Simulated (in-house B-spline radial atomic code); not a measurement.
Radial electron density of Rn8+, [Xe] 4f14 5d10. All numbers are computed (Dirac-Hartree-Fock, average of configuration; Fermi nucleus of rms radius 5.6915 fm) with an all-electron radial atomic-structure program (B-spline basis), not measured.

Columns: r (bohr), 4πr²n(r) (electrons per bohr), bar.

```
0.000351    3.429 #
0.000431    4.697 #
0.000529    6.396 ##
 0.00065    8.676 ##
0.000799     11.7 ###
0.000981    15.66 ####
 0.00121    20.91 ######
 0.00148    27.35 #######
 0.00182    35.63 ##########
 0.00223    45.59 ############
 0.00274    57.57 ################
 0.00337    71.33 ###################
 0.00414    86.13 #######################
 0.00508    100.9 ###########################
 0.00625    114.3 ###############################
 0.00767    124.1 #################################
 0.00942    128.7 ###################################
  0.0116    127.3 ##################################
  0.0142    121.5 #################################
  0.0175      115 ###############################
  0.0214      114 ###############################
  0.0263      123 #################################
  0.0324    141.1 ######################################
  0.0398    158.6 ###########################################
  0.0488    163.1 ############################################
    0.06    150.3 #########################################
  0.0737    133.5 ####################################
  0.0905    132.9 ####################################
   0.111    149.1 ########################################
   0.137    154.6 ##########################################
   0.168    129.3 ###################################
   0.206    97.32 ##########################
   0.253     93.9 #########################
   0.311    107.6 #############################
   0.382    98.75 ###########################
   0.469    65.85 ##################
   0.576    39.68 ###########
   0.708    31.56 #########
   0.869    27.79 #######
    1.07     19.1 #####
    1.31    9.465 ###
    1.61    3.178 #
    1.98    0.685 
    2.43  0.08801 
    2.98 0.005884 
    3.67 0.0001585
```

On this grid the curve has 4 maxima, near 0.00942, 0.0488, 0.137, 0.311 bohr.

The 5p3/2 radial function P(r) = rR(r), positive near the nucleus, with its small component Q(r) (sign convention: Q ≈ (P' + κP/r)/2c):

```json
{"r (bohr)": "0.000799", "P": "0.001409", "Q": "-0.0002274"}
{"r (bohr)": "0.00121", "P": "0.003044", "Q": "-0.0004919"}
{"r (bohr)": "0.00182", "P": "0.006434", "Q": "-0.001042"}
{"r (bohr)": "0.00274", "P": "0.01344", "Q": "-0.002182"}
{"r (bohr)": "0.00414", "P": "0.02765", "Q": "-0.004514"}
{"r (bohr)": "0.00625", "P": "0.05502", "Q": "-0.009059"}
{"r (bohr)": "0.00942", "P": "0.1039", "Q": "-0.01736"}
{"r (bohr)": "0.0142", "P": "0.1817", "Q": "-0.03119"}
{"r (bohr)": "0.0214", "P": "0.2801", "Q": "-0.05068"}
{"r (bohr)": "0.0324", "P": "0.346", "Q": "-0.07051"}
{"r (bohr)": "0.0488", "P": "0.2569", "Q": "-0.07447"}
{"r (bohr)": "0.0737", "P": "-0.08522", "Q": "-0.04336"}
{"r (bohr)": "0.111", "P": "-0.4575", "Q": "0.01474"}
{"r (bohr)": "0.168", "P": "-0.2469", "Q": "0.04385"}
{"r (bohr)": "0.253", "P": "0.5309", "Q": "0.007377"}
{"r (bohr)": "0.382", "P": "0.5008", "Q": "-0.02827"}
{"r (bohr)": "0.576", "P": "-0.7066", "Q": "-0.009765"}
{"r (bohr)": "0.869", "P": "-1.261", "Q": "0.01266"}
{"r (bohr)": "1.31", "P": "-0.6358", "Q": "0.008712"}
{"r (bohr)": "1.98", "P": "-0.1065", "Q": "0.001547"}
{"r (bohr)": "2.98", "P": "-0.004344", "Q": "6.39e-05"}
```

A run of the calculation behind this took 1.2 s on one thread (processor not recorded).
